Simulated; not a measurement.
Cf2+, 96 electrons, occupied as [Rn] 5f8.5 7s1.5 (fractional occupations, a model configuration).

Method: Dirac Kohn-Sham, LDA (Slater exchange, Perdew-Wang correlation), spin-unpolarised, spherical densities, finite nucleus; open shells are shared between the two j in proportion to 2j + 1; Fermi nuclear charge, rms radius 5.84 fm (estimated from 0.836 A^(1/3) + 0.57 fm); computed with a radial shooting solver on a logarithmic mesh with Libxc functionals.

Energy parts (hartree):
total: -33058.4274
kinetic: 41944.9651
electron-nucleus: -86622.7396
Hartree: 12141.4244
exchange-correlation: -522.0773

Orbitals (lengths in bohr, moments of r in powers of bohr; <r^-3> diverges for s and p1/2):
orbital	occ.	eigenvalue (hartree)	<r^2>	<r>	<r^-3>
1s1/2	2	-4962.426	0.0002184	0.01241	-
2s1/2	2	-950.5882	0.003181	0.05120	-
2p1/2	2	-920.2555	0.002153	0.04102	-
2p3/2	4	-726.9461	0.003310	0.05209	44540
3s1/2	2	-245.3900	0.02063	0.1337	-
3p1/2	2	-231.1966	0.01837	0.1250	-
3p3/2	4	-185.9273	0.02441	0.1448	11360
3d3/2	4	-163.3475	0.01816	0.1244	2036
3d5/2	6	-154.5080	0.01975	0.1301	1506
4s1/2	2	-65.38057	0.09442	0.2889	-
4p1/2	2	-58.79625	0.09325	0.2859	-
4p3/2	4	-46.61127	0.1194	0.3242	3103
4d3/2	4	-36.12678	0.1168	0.3184	529.8
4d5/2	6	-33.93900	0.1248	0.3295	380.2
4f5/2	6	-20.11294	0.1142	0.3132	97.62
4f7/2	8	-19.51311	0.1180	0.3185	90.55
5s1/2	2	-15.60241	0.3889	0.5895	-
5p1/2	2	-12.90495	0.4154	0.6080	-
5p3/2	4	-9.78229	0.5325	0.6886	791.2
5d3/2	4	-5.81210	0.6483	0.7555	115.2
5d5/2	6	-5.34605	0.6965	0.7832	81.16
5f5/2	3.64286	-1.03795	1.456	1.099	11.24
5f7/2	4.85714	-0.97230	1.544	1.130	10.13
6s1/2	2	-2.88585	1.842	1.284	-
6p1/2	2	-2.06653	2.260	1.419	-
6p3/2	4	-1.54419	3.099	1.661	125.1
7s1/2	1.5	-0.67239	10.70	3.102	-

The highest occupied level is 7s1/2 at -18.297 eV. The density falls to 0.001 e/bohr^3 at r = 4.34 bohr.

Run time: the calculation behind this took 0.18 s on one thread (processor not recorded).
